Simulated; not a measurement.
Results at the PBE0-D4/def2-TZVP geometry: HOMO energy (PBE/def2-TZVPP) -5.86 eV; HOMO energy (ωB97M-V/def2-TZVPP) -9.37 eV; LUMO energy (ωB97M-V/def2-TZVPP) 0.75 eV.

Each molecule was computed in one conformer, which needn't be the lowest.

Problem. Which molecule gave them?
A. `OC1=[C]([GaH2])B1Cl`
B. `CBCC#CC`
C. `C=CCC1BC1`
D. `C[CH]1[AlH][SiH2]1`

Solution. C. The others give `C[CH]1[AlH][SiH2]1`: -5.07, -7.98, -0.08; `OC1=[C]([GaH2])B1Cl`: -6.19, -9.56, -0.17; `CBCC#CC`: -6.09, -9.37, 1.53.

Wall times of runs on species here: PBE0-D4/def2-TZVP vibrational analysis (2 runs), 94 s to 3.7 min each. They ran on 2 threads of AMD EPYC 7R13 or Arm Neoverse V1, plus one NVIDIA H100 GPU for one of the runs. Shared hosts and GPUs; development build.
